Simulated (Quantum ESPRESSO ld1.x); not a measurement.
ld1.x (Quantum ESPRESSO 7.5) input

```
 &input
    zed=102.0,
    iswitch=1,
    rel=2,
    dft='RXC-VWN',
    config='[Xe] 4f14 5d10 5f12 6s1.5 6p6 7s0.5 6d0 7p0 6f0',
    rel_dist='energy',
    lsmall=.true.,
    prefix='ld1',
    max_out_wfc=37,
    file_charge='ld1.rho',
 /
```

Command: `OMP_NUM_THREADS=1 ld1.x < ld1.in > ld1.out`

Output (excerpt):

```
     Program LD1 v.7.5 starts

     --------------------------- All-electron run ----------------------------

     dirac relativistic calculation

     atomic number is102.00
     dft =RXC-VWN   lsd =0 sic =0 latt =0  beta=0.20 tr2=1.0E-14
     Exchange-correlation= RXC-VWN
                           (   3   2   0   0   0   0   0)
     mesh =2155 r(mesh) = 100.18587 a.u. xmin = -8.00 dx = 0.00800
     1 Ry =  13.60569312 eV, c = 137.03599908

     n l j   nl                  e(Ry)          e(Ha)          e(eV)
     Spin orbit split results
     1 0 0.5 1S 1( 2.00)    -10935.1620     -5467.5810   -148780.4579
     2 0 0.5 2S 1( 2.00)     -2131.6179     -1065.8090    -29002.1393
     2 1 0.5 2P 1( 2.00)     -2060.5178     -1030.2589    -28034.7733
     2 1 1.5 2P 1( 4.00)     -1591.2892      -795.6446    -21650.5932
     3 0 0.5 3S 1( 2.00)      -558.1778      -279.0889     -7594.3955
     3 1 0.5 3P 1( 2.00)      -526.3000      -263.1500     -7160.6765
     3 1 1.5 3P 1( 4.00)      -415.0857      -207.5428     -5647.5284
     4 0 0.5 4S 1( 2.00)      -153.0113       -76.5057     -2081.8251
     4 1 0.5 4P 1( 2.00)      -138.2948       -69.1474     -1881.5960
     4 1 1.5 4P 1( 4.00)      -107.7843       -53.8921     -1466.4795
     3 2 1.5 3D 1( 4.00)      -367.5975      -183.7988     -5001.4189
     3 2 2.5 3D 1( 6.00)      -346.4689      -173.2344     -4713.9493
     5 0 0.5 5S 1( 2.00)       -38.3958       -19.1979      -522.4009
     5 1 0.5 5P 1( 2.00)       -32.2604       -16.1302      -438.9247
     5 1 1.5 5P 1( 4.00)       -24.1502       -12.0751      -328.5796
     4 2 1.5 4D 1( 4.00)       -85.2996       -42.6498     -1160.5604
     4 2 2.5 4D 1( 6.00)       -79.9264       -39.9632     -1087.4534
     4 3 2.5 4F 1( 6.00)       -50.1337       -25.0668      -682.1032
     4 3 3.5 4F 1( 8.00)       -48.6159       -24.3080      -661.4530
     5 2 1.5 5D 1( 4.00)       -15.3486        -7.6743      -208.8287
     5 2 2.5 5D 1( 6.00)       -14.1472        -7.0736      -192.4827
     5 3 2.5 5F 1( 6.00)        -4.3071        -2.1535       -58.6005
     5 3 3.5 5F 1( 6.00)        -4.1141        -2.0570       -55.9750
     6 0 0.5 6S 1( 1.50)        -8.3052        -4.1526      -112.9980
     6 1 0.5 6P 1( 2.00)        -6.3889        -3.1945       -86.9257
     6 1 1.5 6P 1( 4.00)        -4.9831        -2.4915       -67.7985
     7 0 0.5 7S 1( 0.50)        -2.6858        -1.3429       -36.5419
     6 2 1.5 6D 1( 0.00)        -2.8423        -1.4211       -38.6711
     6 2 2.5 6D 1( 0.00)        -2.7192        -1.3596       -36.9973
     7 1 0.5 7P 1( 0.00)        -2.1821        -1.0910       -29.6886
     7 1 1.5 7P 1( 0.00)        -1.8994        -0.9497       -25.8433
     6 3 2.5 6F 1( 0.00)        -1.2445        -0.6222       -16.9320
     6 3 3.5 6F 1( 0.00)        -1.2341        -0.6171       -16.7914
     Averaged results
     1 0     1S 1( 2.00)    -10935.1620     -5467.5810   -148780.4579
     2 0     2S 1( 2.00)     -2131.6179     -1065.8090    -29002.1393
     2 1     2P 1( 6.00)     -1747.6988      -873.8494    -23778.6532
     3 0     3S 1( 2.00)      -558.1778      -279.0889     -7594.3955
     3 1     3P 1( 6.00)      -452.1571      -226.0786     -6151.9111
     4 0     4S 1( 2.00)      -153.0113       -76.5057     -2081.8251
     4 1     4P 1( 6.00)      -117.9544       -58.9772     -1604.8516
     3 2     3D 1(10.00)      -354.9203      -177.4602     -4828.9372
     5 0     5S 1( 2.00)       -38.3958       -19.1979      -522.4009
     5 1     5P 1( 6.00)       -26.8536       -13.4268      -365.3613
     4 2     4D 1(10.00)       -82.0757       -41.0378     -1116.6962
     4 3     4F 1(14.00)       -49.2664       -24.6332      -670.3031
     5 2     5D 1(10.00)       -14.6278        -7.3139      -199.0211
     5 3     5F 1(12.00)        -4.1968        -2.0984       -57.1002
     6 0     6S 1( 1.50)        -8.3052        -4.1526      -112.9980
     6 1     6P 1( 6.00)        -5.4517        -2.7259       -74.1742
     7 0     7S 1( 0.50)        -2.6858        -1.3429       -36.5419
     6 2     6D 1( 0.00)        -2.7685        -1.3842       -37.6668
     7 1     7P 1( 0.00)        -1.9937        -0.9968       -27.1251
     6 3     6F 1( 0.00)        -1.2386        -0.6193       -16.8517

     final scf error:  4.4E-15 reached in  39 iterations

     Etot =  -73375.993101 Ry,  -36687.996550 Ha, -998331.244723 eV

     Ekin =   96183.702470 Ry,   48091.851235 Ha, 1308645.939240 eV
     Encl = -195235.617796 Ry,  -97617.808898 Ha,-2656315.902417 eV
     Eh   =   26599.194541 Ry,   13299.597270 Ha,  361900.478237 eV
     Exc  =    -923.272315 Ry,    -461.636157 Ha,  -12561.759784 eV

     normalization and overlap integrals

     s(1S/1S) =  1.000000  <r> =   0.0116  <r2> =    0.0002  r(max) =   0.0067
     s(2S/2S) =  1.000000  <r> =   0.0480  <r2> =    0.0028  r(max) =   0.0410
     s(2P/2P) =  1.000000  <r> =   0.0383  <r2> =    0.0019  r(max) =   0.0293
     s(2P/2P) =  1.000000  <r> =   0.0499  <r2> =    0.0030  r(max) =   0.0388
     s(3S/3S) =  1.000000  <r> =   0.1256  <r2> =    0.0182  r(max) =   0.1171
     s(3P/3P) =  1.000000  <r> =   0.1173  <r2> =    0.0162  r(max) =   0.1081
     s(3P/3P) =  1.000000  <r> =   0.1381  <r2> =    0.0222  r(max) =   0.1278
     s(4S/4S) =  1.000000  <r> =   0.2706  <r2> =    0.0829  r(max) =   0.2605
     s(4P/4P) =  1.000000  <r> =   0.2675  <r2> =    0.0817  r(max) =   0.2544
     s(4P/4P) =  1.000000  <r> =   0.3069  <r2> =    0.1070  r(max) =   0.2938
     s(3D/3D) =  1.000000  <r> =   0.1183  <r2> =    0.0164  r(max) =   0.0982
     s(3D/3D) =  1.000000  <r> =   0.1242  <r2> =    0.0180  r(max) =   0.1030
     s(5S/5S) =  1.000000  <r> =   0.5464  <r2> =    0.3341  r(max) =   0.5268
     s(5P/5P) =  1.000000  <r> =   0.5618  <r2> =    0.3548  r(max) =   0.5353
     s(5P/5P) =  1.000000  <r> =   0.6439  <r2> =    0.4657  r(max) =   0.6084
     s(4D/4D) =  1.000000  <r> =   0.2997  <r2> =    0.1035  r(max) =   0.2800
     s(4D/4D) =  1.000000  <r> =   0.3108  <r2> =    0.1111  r(max) =   0.2891
     s(4F/4F) =  1.000000  <r> =   0.2923  <r2> =    0.0991  r(max) =   0.2405
     s(4F/4F) =  1.000000  <r> =   0.2976  <r2> =    0.1026  r(max) =   0.2444
     s(5D/5D) =  1.000000  <r> =   0.6984  <r2> =    0.5540  r(max) =   0.6434
     s(5D/5D) =  1.000000  <r> =   0.7258  <r2> =    0.5982  r(max) =   0.6643
     s(5F/5F) =  1.000000  <r> =   0.9560  <r2> =    1.0867  r(max) =   0.7672
     s(5F/5F) =  1.000000  <r> =   0.9813  <r2> =    1.1467  r(max) =   0.7859
     s(6S/6S) =  1.000000  <r> =   1.1782  <r2> =    1.5480  r(max) =   1.0909
     s(6P/6P) =  1.000000  <r> =   1.2899  <r2> =    1.8632  r(max) =   1.1724
     s(6P/6P) =  1.000000  <r> =   1.5183  <r2> =    2.5778  r(max) =   1.3648
     s(7S/7S) =  1.000000  <r> =   2.6114  <r2> =    7.5491  r(max) =   2.4474
     s(6D/6D) =  1.000000  <r> =   1.9794  <r2> =    4.4196  r(max) =   1.7212
     s(6D/6D) =  1.000000  <r> =   2.0616  <r2> =    4.7882  r(max) =   1.7915
     s(7P/7P) =  1.000000  <r> =   2.9417  <r2> =    9.5954  r(max) =   2.7375
     s(7P/7P) =  1.000000  <r> =   3.3224  <r2> =   12.2396  r(max) =   3.1362
     s(6F/6F) =  1.000000  <r> =   3.6310  <r2> =   14.7947  r(max) =   3.2124
     s(6F/6F) =  1.000000  <r> =   3.6718  <r2> =   15.1240  r(max) =   3.2642

     ------------------------ End of All-electron run ------------------------
```

Run on one thread of a shared host, so times are rough (Intel(R) Xeon(R) Processor @ 2.60GHz): 0.8 s of CPU time, 1.8 s wall, 39 iterations on 2155 mesh points.
